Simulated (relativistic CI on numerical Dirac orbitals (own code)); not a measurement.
Electric-dipole transitions in Mt⁶³⁺

Computed by Dirac-Coulomb-Breit CI, orbitals from a KLI potential per configuration, a model potential for QED, unscaled Slater integrals (own radial code, finite nucleus).

Configuration list (outside the closed core [Ar] 3d10): 4s2 4p6 4d10, 4s2 4p6 4d9 4f, 4s2 4p5 4d10 4f, 4s 4p6 4d10 4f, 4s2 4p6 4d9 5s, 4s2 4p6 4d9 5p, 4s2 4p6 4d9 5d, 4s2 4p5 4d10 5s, 4p6 4d10 4f2, 4p6 4d9 4f3, 4p5 4d10 4f3, 4p6 4d9 4f2 5s, 4p6 4d9 4f2 5p, 4p6 4d9 4f2 5d. Double excitations out of closed p, d and f shells are left out; levels of such configurations are missing from the list, as are those of other unlisted configurations, and high levels can miss mixing partners. These lack a partner that the ground configuration has and come out too high: 4s2 4p5 4d10 5s.

```tsv
λ vac (Å)	Lower	Upper	A (s⁻¹)	log gf	S velocity/length
7.5048	4s2 4p6 4d10 1S_0 [1]	4s2 4p5 4d10 5s 1P°_1 [47]	2.61e+13	-0.18	0.91
7.8248	4s2 4p6 4d10 1S_0 [1]	4s2 4p6 4d9 5p 1P°_1 [40]	2.80e+13	-0.11	0.97
8.7858	4s2 4p6 4d10 1S_0 [1]	4s2 4p6 4d9 5p 3D°_1 [37]	1.92e+13	-0.18	0.92
11.350	4s2 4p6 4d9 4f 3F°_2 [15]	4s2 4p5 4d10 4f 3F_2 [43]	1.85e+13	0.25	0.95
11.390	4s2 4p6 4d9 4f 3P°_2 [17]	4s2 4p5 4d10 4f 3D_3 [44]	1.68e+13	0.36	0.95
11.417	4s2 4p6 4d9 4f 3H°_5 [18]	4s2 4p5 4d10 4f 3G_4 [45]	2.91e+13	0.71	0.96
11.428	4s2 4p6 4d9 4f 3H°_4 [14]	4s2 4p5 4d10 4f 3G_3 [41]	3.04e+13	0.62	0.96
11.493	4s2 4p6 4d9 4f 3G°_4 [20]	4s2 4p5 4d10 4f 3G_4 [45]	1.34e+13	0.38	0.97
11.504	4s2 4p6 4d9 4f 3F°_3 [19]	4s2 4p5 4d10 4f 3D_3 [44]	1.72e+13	0.38	0.97
11.567	4s2 4p6 4d9 4f 3G°_3 [16]	4s2 4p5 4d10 4f 3G_3 [41]	1.26e+13	0.25	0.98
12.809	4s2 4p5 4d10 4f 3G_5 [26]	4s 4p6 4d10 4f 3F°_4 [64]	2.12e+13	0.67	0.97
12.810	4s2 4p5 4d10 4f 3G_4 [23]	4s 4p6 4d10 4f 3F°_3 [62]	2.21e+13	0.58	0.97
22.301	4s2 4p6 4d10 1S_0 [1]	4s2 4p6 4d9 4f 1P°_1 [21]	1.33e+13	0.47	0.73
25.720	4s2 4p6 4d9 4f 3F°_4 [10]	4s2 4p5 4d10 4f 3F_4 [28]	1.48e+12	0.12	0.92
25.831	4s2 4p6 4d9 4f 3H°_5 [4]	4s2 4p5 4d10 4f 3G_4 [23]	3.62e+12	0.51	0.90
25.847	4s2 4p6 4d9 4f 3H°_6 [8]	4s2 4p5 4d10 4f 3G_5 [26]	3.50e+12	0.59	0.90
25.850	4s2 4p6 4d9 4f 3D°_2 [5]	4s2 4p5 4d10 4f 3D_2 [24]	1.73e+12	-0.06	0.92
25.860	4s2 4p6 4d9 5s 3D_3 [30]	4s2 4p5 4d10 5s 3P°_2 [46]	5.14e+12	0.41	0.83
25.881	4s2 4p6 4d9 4f 3G°_5 [11]	4s2 4p5 4d10 4f 3F_4 [28]	2.62e+12	0.37	0.90
25.883	4s2 4p6 4d9 4f 3F°_3 [6]	4s2 4p5 4d10 4f 3F_3 [25]	1.31e+12	-0.04	0.92
25.932	4s2 4p6 4d9 4f 3G°_4 [7]	4s2 4p5 4d10 4f 3F_3 [25]	2.86e+12	0.31	0.90
26.025	4s2 4p6 4d9 4f 3F°_4 [10]	4s2 4p5 4d10 4f 1F_3 [27]	1.70e+12	0.08	0.89
26.108	4s2 4p6 4d9 4f 3F°_3 [6]	4s2 4p5 4d10 4f 3D_2 [24]	2.04e+12	0.02	0.90
26.255	4s2 4p6 4d9 4f 3D°_3 [12]	4s2 4p5 4d10 4f 1F_3 [27]	1.75e+12	0.10	0.93
26.584	4s2 4p6 4d9 5p 3F°_2 [36]	4s2 4p6 4d9 5d 3G_3 [66]	5.78e+12	0.63	1.02
26.635	4s2 4p6 4d9 5p 3F°_3 [33]	4s2 4p6 4d9 5d 3G_4 [53]	5.75e+12	0.74	1.02
28.041	4s2 4p6 4d10 1S_0 [1]	4s2 4p6 4d9 4f 3D°_1 [13]	1.76e+12	-0.20	0.68
29.848	4s2 4p6 4d9 5s 3D_2 [35]	4s2 4p6 4d9 5p 3F°_3 [50]	4.04e+12	0.58	1.01
29.854	4s2 4p6 4d9 5s 3D_3 [30]	4s2 4p6 4d9 5p 3F°_4 [38]	4.05e+12	0.69	1.01
57.794	4s2 4p6 4d9 5p 3F°_4 [38]	4s2 4p6 4d9 5d 3G_5 [57]	8.19e+11	0.65	1.00
```

Terms are leading LS components. Brackets give the number of a level in order of energy, since labels repeat. The list gives strong lines, with weight on those to low levels, among the lowest 200 of 2548 levels, so that lines to higher ones, which can be the strongest, are missing. Levels whose partners in the same complex of configurations lie outside the list can be far off, and so can their lines. Rates are taken at the computed energies, electric ones in the length gauge. A velocity-to-length ratio far from 1 marks an uncertain rate.

At this charge energies of transitions that change n are usually good to better than 1 %, and those within a shell (Δn = 0) to a few per cent.

LS names give the leading component of a level, which can be under half, so a name can repeat, a term be missing and a line seem to break the LS rules.

The calculation behind this needed 3.4 s of wall time on one thread of Arm Neoverse N1. The host was shared, so the time is rough.
